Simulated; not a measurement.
`[F][Zn][O][SiH3]` + H₂O → `[OH][Zn][O][SiH3]` + H–F at 600 K and 1 bar (formal hydrolysis of a Zn–F bond).

Calculated with an electronic-structure code (gas phase, PBE0-D4/def2-TZVP geometries, no zero-point term in ΔE). CCSD(T)/CBS is the MP2 limit (def2-TZVPP, def2-QZVPP) plus CCSD(T) − MP2 in def2-TZVPP, frozen cores. This one scheme is used for every species. Scalar relativity is left out up to krypton. Each species was taken in one conformer, which may not be the lowest.

```csv
species,CCSD(T)/CBS energy (Eh),H − E (kJ/mol),S (J/(mol·K))
`[F][Zn][O][SiH3]`,-2244.31866,132.6,421.5
H₂O,-76.37941,76.8,212.8
`[OH][Zn][O][SiH3]`,-2220.29116,167.3,453.3
H–F,-100.39570,42.3,194.0
```

H − E and S are ideal-gas, rigid-rotor, harmonic terms from PBE0-D4/def2-TZVP, for one conformer and one mirror image of each species. 1 Eh = 2625.50 kJ/mol, R = 8.31446 J/(mol·K).

Question: By hand: ΔE, ΔH, ΔS and ΔG.

Answer: ΔE = (-2220.29116) + (-100.39570) − (-2244.31866) − (-76.37941) = 0.01121 Eh = 29.4 kJ/mol. Δ(H − E) = 167.3 + 42.3 − 132.6 − 76.8 = 0.2, so ΔH = 29.6 kJ/mol. ΔS = 453.3 + 194.0 − 421.5 − 212.8 = 13.0 J/(mol·K). ΔG = 29.6 − 600 × (13.0)/1000 = 21.8 kJ/mol.

Question: By hand: the equilibrium constant, and the temperature at which ΔG would vanish if ΔH and ΔS stayed fixed.

Answer: log₁₀ K = −ΔG/(RT ln 10) = -1.9. ΔG = 0 at ΔH/ΔS = 2277 K, though so small a ΔS makes that figure unsure.

The number of gas molecules stays the same, so ΔS is small and ΔH decides. A doubt of 5 kJ/mol in ΔE shifts log₁₀ K by 0.4 here. Other conformers and mirror images would add mixing entropy, several J/(mol·K) or more a flexible species. Modes under 60 cm⁻¹, often nearly free rotors, make the harmonic entropy too high. These are equilibria of isolated gas molecules and say nothing of rates. Largest T1 diagnostic: 0.017 (customary marks: 0.02 for closed shells, 0.045 for open ones).

Wall times of runs on species here (2 to 8 atoms): CCSD(T)/def2-TZVPP single point (2 runs), 0.25 to 0.3 s each on 2 threads; CCSD(T)/def2-QZVPP single point (2 runs), 0.75 to 1.4 s each on 2 threads; PBE0-D4/def2-TZVPP single point (4 runs), 0.15 to 2.9 s each on 2 to 4 threads; PBE0-D4/def2-TZVP relaxation (4 runs), 0.76 to 67 s each on 2 to 4 threads; PBE0-D4/def2-TZVP vibrational analysis (4 runs), 0.8 to 75 s each on 2 to 4 threads. The processor was Arm Neoverse V2 (where recorded). Some hosts were shared with other jobs. The program was a development build.
